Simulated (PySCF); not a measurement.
# Correlation energy of Am (americium, neutral)

[Rn] 5f6 6d1 7s2, one real determinant (an excited configuration). Computed with PySCF 2.14 in cc-pVDZ-X2C, with the spin-free X2C one-electron Hamiltonian (Gaussian nucleus). Frozen: [Xe] 4f14 5d10; 17 electrons correlated.

```csv
level,correlation energy (mhartree)
CCSD,-443.26
(T),-16.75
CCSD(T),-460.01
```

Diagnostics: T1 = 0.030, D1 = 0.1317, largest double amplitude 0.066.

Task: Is a single reference adequate?

Result: Largely. T1 is above 0.03 while the doubles stay small, so the singles mainly relax the orbitals.

The reference is one real determinant that mixes LS terms of this configuration.
